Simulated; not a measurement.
Reaction (substitution at a C–S bond): `CCS[SiH3]` + `FB[SeH]` → `CC[Se]BF` + `[SiH3]S`

Calculated with an electronic-structure code (gas phase, PBE0-D4/def2-TZVP geometries, no zero-point term in ΔE). CCSD(T)/CBS is the MP2 limit (def2-TZVPP, def2-QZVPP) plus CCSD(T) − MP2 in def2-TZVPP, frozen cores. This one scheme is used for every species. Functionals use def2-TZVPP. For Se outer-core shells are correlated without core-valence functions, which leaves a few kJ/mol of doubt a bond. Scalar relativity is left out up to krypton. One conformer a species, not always the lowest.

```json
{"species": "`CCS[SiH3]`", "B2PLYP energy (Eh)": "-768.44997"}
{"species": "`FB[SeH]`", "B2PLYP energy (Eh)": "-2527.11694"}
{"species": "`CC[Se]BF`", "B2PLYP energy (Eh)": "-2605.69623"}
{"species": "`[SiH3]S`", "B2PLYP energy (Eh)": "-689.87543"}
```

Q: Work out ΔE.

A: ΔE = (-2605.69623) + (-689.87543) − (-768.44997) − (-2527.11694) = -0.00475 Eh = -0.13 eV. CCSD(T)/CBS gives -0.13 eV.

Largest T1 diagnostic among the species: 0.012.

In def2-TZVPP, CCSD(T) changes the Hartree–Fock value by −0.06 eV (the triples alone add −0.00 eV) and MP2 changes it by −0.07 eV.

Wall times of runs on species here (5 to 12 atoms): PBE0-D4/def2-TZVPP single point (4 runs), 1.6 to 7.5 s each on 2 to 4 threads; PBE0-D4/def2-TZVP vibrational analysis (3 runs), 28 s to 6.6 min each on 2 threads. The processor was Arm Neoverse V2 (where recorded). Some hosts were shared with other jobs. The program was a development build.
